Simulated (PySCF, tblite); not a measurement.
Isomers of C5H2F3N. Level: GFN2-xTB in tblite, geometry and Hessian alike; calculated harmonic values, unscaled, isolated species. This tight-binding method is rough: wavenumbers can miss measured ones by several per cent, in bad cases by 10 to 20. One conformer each.

Electronic energies: PBE0/pcSseg-1 single points on the GFN2-xTB geometries (PySCF, gas phase).

```csv
SMILES,"electronic energy, lowest = 0 (kJ/mol)"
N#CCC1(F)C(F)=C1F,5.6
N#C[C@@]1(F)C(F)=C1CF,4.2
[H]/N=C\C#CC(F)=C(F)F,0.0
```

How do GFN2-xTB zero-point energies change the relative energies?

| SMILES | ZPE (kJ/mol) | of it from modes above 1550 cm⁻¹ | electronic (kJ/mol) | with ZPE, lowest = 0 (kJ/mol) | lowest mode (cm⁻¹) | rings |
| --- | --- | --- | --- | --- | --- | --- |
| [H]/N=C\C#CC(F)=C(F)F | 151.9 | 71.7 | 0.0 | 0.0 | 49 | 0 |
| N#C[C@@]1(F)C(F)=C1CF | 153.2 | 61.2 | 4.2 | 5.5 | 33 | 1 |
| N#CCC1(F)C(F)=C1F | 154.1 | 62.0 | 5.6 | 7.7 | 33 | 1 |

The zero-point energies span 2.2 kJ/mol, from `[H]/N=C\C#CC(F)=C(F)F` to `N#CCC1(F)C(F)=C1F`. The order is unchanged.

And how do the electronic energies of GFN2-xTB itself compare?

`[H]/N=C\C#CC(F)=C(F)F` 0.0; `N#C[C@@]1(F)C(F)=C1CF` 35.5; `N#CCC1(F)C(F)=C1F` 41.8 kJ/mol, lowest = 0. Against the energies above, taken from the same isomer `[H]/N=C\C#CC(F)=C(F)F`, the largest difference is 36.2 kJ/mol.

Wall-clock times with 11 atoms in the input: PBE0/pcSseg-1 NMR shielding in PySCF (3 runs), 17 to 19 s each. They ran on one thread of Arm Neoverse V1. Each time covers all that its run computed. The hosts were shared with other jobs, which can slow a run.
